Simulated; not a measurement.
Results of a calculation; reference values are marked as such.
All-electron atom: the iodine ion I3+ in [Kr] 4d10 5s2 5p1.5 6s0.5 (fractional occupations, a model configuration).

Level of theory: scalar-relativistic Kohn-Sham, BLYP, spin-unpolarised, spherical densities, point nucleus (a radial shooting solver on a logarithmic mesh with Libxc functionals).

Energy parts (Ry):
| part | energy |
|---|---|
| total | -14229.10962 |
| kinetic | 14937.01691 |
| electron-nucleus | -34302.38475 |
| Hartree | 5497.44130 |
| exchange-correlation | -361.18308 |

Orbitals (lengths in bohr, moments of r in powers of bohr):
orbital,occ.,eigenvalue (Ry),<r^2>,<r^4>
1s,2,-2427.319,0.001005,2.641e-06
2s,2,-377.2051,0.01619,0.0004501
2p,6,-338.8430,0.01282,0.0003254
3s,2,-78.15640,0.1128,0.01933
3p,6,-65.72753,0.1130,0.02031
3d,10,-47.10807,0.09857,0.01774
4s,2,-15.80097,0.6175,0.5610
4p,6,-11.90146,0.7126,0.7724
4d,10,-6.21069,0.9776,1.616
5s,2,-3.54528,3.688,19.78
5p,1.5,-2.63510,4.923,35.85
6s,0.5,-1.36829,16.74,386.4

The highest occupied level is 6s at -18.617 eV. The density falls to 0.001 e/bohr^3 at r = 4.14 bohr.

Timing: the calculation behind this took 0.12 s (wall time) on one thread (processor not recorded).
